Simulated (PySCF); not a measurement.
Ca, charge +1, doublet.

The PySCF input:
```python
from pyscf import gto, scf, dft

mol = gto.Mole()
mol.atom = '''
    Ca    0.00000000    0.00000000    0.00000000
'''
mol.basis = '6-31g*'
mol.charge = 1
mol.spin = 1
mol.verbose = 4
mol.build()

mf = dft.UKS(mol)
mf.xc = 'lda,vwn'
mf.kernel()
```

**Question.** What does this run give for the total energy, <S^2>, HOMO energy, number of basis functions?

**Answer.** 
```json
{
  "total_energy": "-675.4430 Eh",
  "<S^2>": "0.750",
  "HOMO energy": "-9.51 eV",
  "number_of_basis_functions": "22"
}
```

These values belong to the state on which the SCF converged, which isn't shown to be the lowest.
